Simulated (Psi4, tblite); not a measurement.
Interaction energy of ClF ··· C6H6 (SMILES FCl and c1ccccc1). Monomers: optimised at B3LYP-D3(BJ) (def2-TZVP), held rigid. Orientation: lowest of the rigid-body minima from ten starts at GFN2-xTB. R is the distance of the centres of mass, along which the second monomer moves.

- GFN2-xTB (tblite)
- SAPT0/jun-cc-pVDZ, frozen core (Psi4)

Interaction energies in kcal/mol; the last columns give the difference from SAPT0:

```tsv
R / Å	GFN2-xTB	SAPT0/jun-cc-pVDZ	GFN2-xTB − SAPT0/jun-cc-pVDZ
2.72	1.21	9.14	-7.93
2.90	-1.22	3.72	-4.94
3.09	-2.14	0.75	-2.89
3.28	-2.32	-0.61	-1.71
3.47	-2.23	-1.13	-1.10
3.66	-2.03	-1.23	-0.80
4.00	-1.61	-1.04	-0.57
4.26	-1.30	-0.84	-0.45
4.74	-0.82	-0.54	-0.28
5.48	-0.39	-0.28	-0.11
6.50	-0.14	-0.13	-0.01
7.76	-0.04	-0.06	0.02
```

GFN2-xTB is furthest from SAPT0/jun-cc-pVDZ at 2.72 (-7.93 kcal/mol, below); its mean absolute difference over the points is 1.73 kcal/mol.
